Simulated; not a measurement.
Species: the strontium ion Sr2+. Configuration: [Ar] 3d10 4s2 4p5.5 4d0.5 (fractional occupations, a model configuration). All-electron calculation, Dirac Kohn-Sham, LDA (Slater exchange, Perdew-Wang correlation), spin-unpolarised, spherical densities, point nucleus; open shells fill j = l - 1/2 first. Program: a radial shooting solver on a logarithmic mesh with Libxc functionals.

Spin-orbit splittings of the eigenvalues, e(l+1/2) - e(l-1/2), with zeta = 2 splitting/(2l+1) and mean radii in bohr:

shell  occ.  splitting (eV)   zeta (eV)  <r> j=l-1/2  <r> j=l+1/2
2p        6           68.29       45.53       0.1476       0.1518
3p        6           10.50       6.997       0.4919       0.5024
3d       10           1.834      0.7336       0.4961       0.4998
4p      5.5           1.232      0.8215        1.514        1.546
4d      0.5         0.09201     0.03681        2.357        2.372
4f        0       0.0001245  0.00003557        6.633        6.634
5p        0          0.1835      0.1223        4.097        4.161
5d        0         0.01834    0.007334        6.371        6.393

Time and hardware: the run behind this took 0.13 s of wall time on one thread (processor not recorded).
